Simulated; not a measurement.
Program: an electronic-structure code.

Input:

```yaml
crystal:
  lattice:
    - [0.0, 5.43, 5.43]
    - [5.43, 0.0, 5.43]
    - [5.43, 5.43, 0.0]
  atoms:
    - { symbol: Si, position: [-0.00269746, 0.04866207, -0.04437024] }
    - { symbol: Si, position: [0.11608198, 0.10785717, 0.14558508] }
    - { symbol: Si, position: [-0.02613738, -0.04900945, 0.52965694] }
    - { symbol: Si, position: [0.17217797, 0.08001118, 0.59900168] }
    - { symbol: Si, position: [0.03675586, 0.48813613, 0.05099608] }
    - { symbol: Si, position: [0.04215147, 0.71022819, 0.1801608] }
    - { symbol: Si, position: [0.10376116, 0.45820768, 0.4729537] }
    - { symbol: Si, position: [0.14617952, 0.58886058, 0.66567718] }
    - { symbol: Si, position: [0.5047959, 0.02454005, -0.02802587] }
    - { symbol: Si, position: [0.64022916, 0.15801732, 0.07909711] }
    - { symbol: Si, position: [0.52859983, -0.05694378, 0.46579614] }
    - { symbol: Si, position: [0.61239816, 0.08834387, 0.61491221] }
    - { symbol: Si, position: [0.44465252, 0.50598781, 0.06914683] }
    - { symbol: Si, position: [0.64340501, 0.63537447, 0.10639621] }
    - { symbol: Si, position: [0.53050688, 0.46252591, 0.44947238] }
    - { symbol: Si, position: [0.47979268, 0.55450311, 0.71465378] }
    - { symbol: F, position: [0.80404242, 0.53305815, 0.6431967], spin: 1.0 }
magnetization:
  spin_polarized: true
basis:
  ecutwfc: 420.0
kpoints:
  mp_grid: { grid: [2, 2, 2] }
hamiltonian:
  xc: pbe
  pseudopotentials: { kind: paw, paw: { folder: soft_1 } }
scf:
  occupations: { method: fermi_dirac, width: 0.05 }
  lower_state_search: "off"
  max_iter: 68
md:
  timestep: 2
  n_steps: 25
  ensemble: nvt_nose_hoover
  temperature: 100000.0
  initial_velocities: maxwell_boltzmann
  seed: 405083
  nose_hoover: { tau: 200.0, chain_length: 1 }
```

Command:

```bash
$ dft run input.yaml --threads 1 --pin off --max-ram 3072MiB --backend cpu --events-out ev --progress --plain --runs-dir out
```

Problem. Is this a sound run?

Solution. The starting temperature is far beyond what bonds survive. The program accepted the input, but its numbers aren't properties of this system. The run was cut off at its time limit.

```
WARN: the starting moments were not kept: the SCF closed with an absolute magnetisation of 5.8e-6 μB, where they sum to 1 μB in size (1 site). That is at most 0.1 of that sum. Measured as dr2_m measures the in/out step, that magnetisation stands 7.2e-13 eV from none, at or under the dr2_threshold …
md step     0: t =     0.00 fs  T = 100000.0 K  F+E_penalty+E_count = -10975.26223393 eV  E_kin = 206.815998 eV  conserved = -10768.44623564 eV  (15 SCF iters)
md step     1: t =     2.00 fs  T = 98801.2 K  F+E_penalty+E_count = -10972.74928957 eV  E_kin = 204.336697 eV  conserved = -10768.41265387 eV  (10 SCF iters)
md step     2: t =     4.00 fs  T = 95375.9 K  F+E_penalty+E_count = -10965.40030344 eV  E_kin = 197.252604 eV  conserved = -10768.14840884 eV  (10 SCF iters)
md step     3: t =     6.00 fs  T = 91329.6 K  F+E_penalty+E_count = -10956.63855861 eV  E_kin = 188.884182 eV  conserved = -10767.75751596 eV  (11 SCF iters)
md step     4: t =     8.00 fs  T = 88678.9 K  F+E_penalty+E_count = -10951.14165213 eV  E_kin = 183.402217 eV  conserved = -10767.74808012 eV  (10 SCF iters)
md step     5: t =    10.00 fs  T = 87919.2 K  F+E_penalty+E_count = -10949.75598683 eV  E_kin = 181.831032 eV  conserved = -10767.94305780 eV  (10 SCF iters)
md step     6: t =    12.00 fs  T = 88088.4 K  F+E_penalty+E_count = -10950.24817948 eV  E_kin = 182.180858 eV  conserved = -10768.09921220 eV  (10 SCF iters)
md step     7: t =    14.00 fs  T = 88760.5 K  F+E_penalty+E_count = -10951.39150197 eV  E_kin = 183.570950 eV  conserved = -10767.87063333 eV  (10 SCF iters)
md step     8: t =    16.00 fs  T = 89856.1 K  F+E_penalty+E_count = -10954.12063004 eV  E_kin = 185.836781 eV  conserved = -10768.35643699 eV  (10 SCF iters)
md step     9: t =    18.00 fs  T = 89922.5 K  F+E_penalty+E_count = -10954.18860109 eV  E_kin = 185.974194 eV  conserved = -10768.31346103 eV  (10 SCF iters)
md step    10: t =    20.00 fs  T = 88635.0 K  F+E_penalty+E_count = -10951.30713014 eV  E_kin = 183.311349 eV  conserved = -10768.12489883 eV  (11 SCF iters)
md step    11: t =    22.00 fs  T = 86859.3 K  F+E_penalty+E_count = -10947.68544423 eV  E_kin = 179.638951 eV  conserved = -10768.20930157 eV  (11 SCF iters)
md step    12: t =    24.00 fs  T = 84769.9 K  F+E_penalty+E_count = -10943.35787186 eV  E_kin = 175.317736 eV  conserved = -10768.24056623 eV  (11 SCF iters)
md step    13: t =    26.00 fs  T = 82683.5 K  F+E_penalty+E_count = -10938.84176058 eV  E_kin = 171.002696 eV  conserved = -10768.08147419 eV  (11 SCF iters)
md step    14: t =    28.00 fs  T = 81790.4 K  F+E_penalty+E_count = -10936.72093749 eV  E_kin = 169.155665 eV  conserved = -10767.85476307 eV  (11 SCF iters)
Error: SIGTERM received: cancelled by the caller after 4 completed SCF iterations
```

The PBE dynamics run behind this (17 atoms in its input) was stopped at its time limit after 4 min of wall time on one thread of Intel Xeon Platinum 8488C (Sapphire Rapids), with a peak memory of 0.69 GiB. The host was shared, and the program was a development build.
